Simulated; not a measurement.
Species: Am10+. Configuration: [Hg] 5f3 6p2 (the NIST ground configuration).

All-electron calculation, scalar-relativistic Kohn-Sham, BLYP, spin-polarised, spherical densities, finite nucleus; open shells are filled with parallel spins first (spin-orbit coupling, left out, can overturn this in heavy ions); Fermi nuclear charge, rms radius 5.9048 fm. Program: a radial shooting solver on a logarithmic mesh with Libxc functionals.

Energy parts (eV):
total: -825663.45
kinetic: 983276.63
electron-nucleus: -2088120.95
Hartree: 292673.64
exchange-correlation: -13492.78

Orbitals (lengths in bohr, moments of r in powers of bohr; r(90%) holds 90 % of the orbital's charge):
| orbital | occ. | eigenvalue (eV) | <r> | r(90%) |
|---|---|---|---|---|
| 1s up | 1 | -125565.9 | 0.01301 | 0.0242 |
| 1s down | 1 | -125565.8 | 0.01301 | 0.0242 |
| 2s up | 1 | -23898.40 | 0.05460 | 0.0854 |
| 2s down | 1 | -23898.32 | 0.05460 | 0.0854 |
| 2p up | 3 | -19667.91 | 0.05131 | 0.0840 |
| 2p down | 3 | -19667.79 | 0.05131 | 0.0840 |
| 3s up | 1 | -6212.597 | 0.1409 | 0.207 |
| 3s down | 1 | -6212.044 | 0.1409 | 0.207 |
| 3p up | 3 | -5046.719 | 0.1459 | 0.218 |
| 3p down | 3 | -5046.137 | 0.1459 | 0.218 |
| 3d up | 5 | -4081.071 | 0.1329 | 0.206 |
| 3d down | 5 | -4080.599 | 0.1329 | 0.206 |
| 4s up | 1 | -1726.210 | 0.3040 | 0.434 |
| 4s down | 1 | -1725.774 | 0.3040 | 0.434 |
| 4p up | 3 | -1345.468 | 0.3287 | 0.474 |
| 4p down | 3 | -1345.075 | 0.3287 | 0.474 |
| 4d up | 5 | -978.5001 | 0.3404 | 0.503 |
| 4d down | 5 | -978.0662 | 0.3403 | 0.503 |
| 4f up | 7 | -596.1218 | 0.3334 | 0.514 |
| 4f down | 7 | -595.5167 | 0.3333 | 0.514 |
| 5s up | 1 | -505.9663 | 0.6241 | 0.879 |
| 5s down | 1 | -504.1233 | 0.6231 | 0.877 |
| 5p up | 3 | -385.3671 | 0.7012 | 0.994 |
| 5p down | 3 | -383.0961 | 0.6996 | 0.992 |
| 5d up | 5 | -261.8712 | 0.8058 | 1.16 |
| 5d down | 5 | -259.0990 | 0.8027 | 1.16 |
| 5f up | 3 | -145.1401 | 1.035 | 1.55 |
| 5f down | 0 | -141.6666 | 1.031 | 1.55 |
| 6s up | 1 | -188.0986 | 1.258 | 1.75 |
| 6s down | 1 | -184.0816 | 1.260 | 1.76 |
| 6p up | 2 | -151.7043 | 1.441 | 2.01 |
| 6p down | 0 | -147.9397 | 1.452 | 2.03 |
| 6d up | 0 | -112.7069 | 1.724 | 2.42 |
| 6d down | 0 | -109.9188 | 1.756 | 2.47 |
| 7s up | 0 | -97.1513 | 2.235 | 3.07 |
| 7s down | 0 | -96.1448 | 2.263 | 3.10 |

The highest occupied level is 5f up at -145.14 eV. The configuration is held as typed, so some empty levels lie below it. The spin density at the nucleus is -48.69 e/bohr^3 (1s -5.62, 2s 0.23, 3s -10.17, 4s 12.71, 5s -44.71, 6s -1.13). Summed over all electrons, <r^2> = 27.80 bohr^2, which gives a Langevin (diamagnetic) susceptibility term of -22 x 10^-6 cm^3/mol.

Time and hardware: the calculation behind this took 0.43 s of wall time on one thread (processor not recorded).
